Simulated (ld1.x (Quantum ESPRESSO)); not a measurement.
**An all-electron radial function and its pseudo partner (mendelevium)**

Columns: radius, all-electron u(r) and pseudo u(r) of the 6d shell (level -1.50 eV) of mendelevium in the configuration [Xe] 4f14 5d10 5f12 6s2 6p6 6d1 7s2 7p0; PBE, scalar-relativistic, PAW scheme, ld1.x (Quantum ESPRESSO) 7.5.

```json
{"r (bohr)": "0.200", "all-electron": "-0.1347", "pseudo": "-0.0008"}
{"r (bohr)": "0.400", "all-electron": "0.0789", "pseudo": "-0.0061"}
{"r (bohr)": "0.600", "all-electron": "0.2350", "pseudo": "-0.0199"}
{"r (bohr)": "0.800", "all-electron": "0.0946", "pseudo": "-0.0449"}
{"r (bohr)": "1.000", "all-electron": "-0.1200", "pseudo": "-0.0819"}
{"r (bohr)": "1.200", "all-electron": "-0.3015", "pseudo": "-0.1304"}
{"r (bohr)": "1.400", "all-electron": "-0.4287", "pseudo": "-0.1878"}
{"r (bohr)": "1.600", "all-electron": "-0.5081", "pseudo": "-0.2503"}
{"r (bohr)": "1.800", "all-electron": "-0.5520", "pseudo": "-0.3134"}
{"r (bohr)": "2.000", "all-electron": "-0.5713", "pseudo": "-0.3723"}
{"r (bohr)": "2.200", "all-electron": "-0.5743", "pseudo": "-0.4228"}
{"r (bohr)": "2.400", "all-electron": "-0.5668", "pseudo": "-0.4616"}
{"r (bohr)": "2.600", "all-electron": "-0.5528", "pseudo": "-0.4869"}
{"r (bohr)": "2.800", "all-electron": "-0.5348", "pseudo": "-0.4986"}
{"r (bohr)": "3.000", "all-electron": "-0.5145", "pseudo": "-0.4978"}
{"r (bohr)": "3.200", "all-electron": "-0.4929", "pseudo": "-0.4871"}
{"r (bohr)": "3.400", "all-electron": "-0.4705", "pseudo": "-0.4694"}
{"r (bohr)": "3.600", "all-electron": "-0.4478", "pseudo": "-0.4479"}
{"r (bohr)": "3.800", "all-electron": "-0.4251", "pseudo": "-0.4251"}
{"r (bohr)": "4.000", "all-electron": "-0.4025", "pseudo": "-0.4025"}
{"r (bohr)": "4.200", "all-electron": "-0.3804", "pseudo": "-0.3804"}
{"r (bohr)": "4.400", "all-electron": "-0.3588", "pseudo": "-0.3588"}
{"r (bohr)": "4.600", "all-electron": "-0.3380", "pseudo": "-0.3380"}
{"r (bohr)": "4.800", "all-electron": "-0.3179", "pseudo": "-0.3179"}
{"r (bohr)": "5.000", "all-electron": "-0.2987", "pseudo": "-0.2987"}
{"r (bohr)": "5.200", "all-electron": "-0.2804", "pseudo": "-0.2804"}
```

(1) How many radial nodes do the two functions have?

(2) At about which radius was the pseudo-wave matched?

(3) Is the pseudo-wave norm-conserving?

Results:

(1) The all-electron 6d function has n − l − 1 = 3 (the table is too coarse to show those close to the nucleus); the pseudo-wave has 0, since the states of the same l below it are removed with the core.

(2) 4.00 bohr. The columns agree to 0.0005 from 3.60 bohr on; several derivatives are matched, so the curves merge somewhat inside the radius.

(3) No, it belongs to a PAW set: the norm inside the radius is not constrained, and the difference is carried by the augmentation charge.

The run behind this took 1.2 s of wall time on one thread (processor not recorded).
